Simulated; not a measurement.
Computed with an electronic-structure code on PBE0-D4/def2-TZVP structures; ΔE is electronic, products minus reactants. CBS: MP2 limit from def2 TZ/QZ plus the TZ coupled-cluster correction, frozen cores. Functionals use def2-TZVPP. B3LYP here is the variant with VWN-RPA as its local correlation; programs differ in this. Elements past krypton have def2 core potentials. For In outer-core shells are correlated without core-valence functions, which leaves a few kJ/mol of doubt a bond. Each species was taken in one conformer, which may not be the lowest.

Reaction (formal exchange of groups at a P–S bond): `NCSP` + `[CH3][InH][SH]` → `[CH3][InH][PH2]` + `NCSS`

```json
{"level": "PBE-QIDH", "ΔE (kJ/mol)": "84.6", "difference from CCSD(T)/CBS": "0.0"}
{"level": "PBE", "ΔE (kJ/mol)": "74.6", "difference from CCSD(T)/CBS": "-10.0"}
{"level": "B3LYP", "ΔE (kJ/mol)": "80.0", "difference from CCSD(T)/CBS": "-4.6"}
{"level": "RPA@PBE/def2-TZVPP", "ΔE (kJ/mol)": "81.5", "difference from CCSD(T)/CBS": "-3.1"}
{"level": "MP2/def2-SVP", "ΔE (kJ/mol)": "94.9", "difference from CCSD(T)/CBS": "10.3"}
{"level": "HF/def2-TZVPP", "ΔE (kJ/mol)": "92.9", "difference from CCSD(T)/CBS": "8.3"}
{"level": "HF/def2-QZVPP", "ΔE (kJ/mol)": "92.8", "difference from CCSD(T)/CBS": "8.2"}
{"level": "SCS-MP2/def2-QZVPP", "ΔE (kJ/mol)": "87.9", "difference from CCSD(T)/CBS": "3.3"}
{"level": "HF/CBS(def2)", "ΔE (kJ/mol)": "92.8", "difference from CCSD(T)/CBS": "8.2"}
{"level": "MP2/CBS(def2)", "ΔE (kJ/mol)": "88.1", "difference from CCSD(T)/CBS": "3.5"}
{"level": "CCSD(T)/CBS", "ΔE (kJ/mol)": "84.6", "difference from CCSD(T)/CBS": "0"}
```

Largest T1 diagnostic among the species: 0.013.

From BLYP to BHLYP (50 % exact exchange), in def2-TZVPP and without D4, ΔE moves by +9.0 kJ/mol. At CCSD(T), def2-SVP lies +5.7 kJ/mol from the extrapolated value and def2-TZVPP −0.5 kJ/mol. In def2-TZVPP, CCSD(T) changes the Hartree–Fock value by −8.9 kJ/mol (the triples alone add −0.9 kJ/mol) and MP2 changes it by −5.3 kJ/mol.

CCSD(T)/CBS has its own doubt, a few kJ/mol and more with outer-core shells, so smaller differences from it don't rank the levels.

Wall-clock times of runs on species here (8 to 10 atoms): CCSD(T)/def2-SVP single point (4 runs), 2.8 to 4.5 s each; PBE0-D4/def2-TZVPP single point (4 runs), 2.6 to 4.5 s each; MP2/def2-QZVPP single point (4 runs), 13 to 31 s each; PBE0-D4/def2-TZVP relaxation (4 runs), 19 to 50 s each; CCSD(T)/def2-TZVPP single point (4 runs), 56 s to 2.3 min each; PBE0-D4/def2-TZVP vibrational analysis (4 runs), 99 s to 3.3 min each. They ran on 2 threads of Arm Neoverse V1 or Arm Neoverse V2 (where recorded). Some hosts were shared with other jobs. The program was a development build.
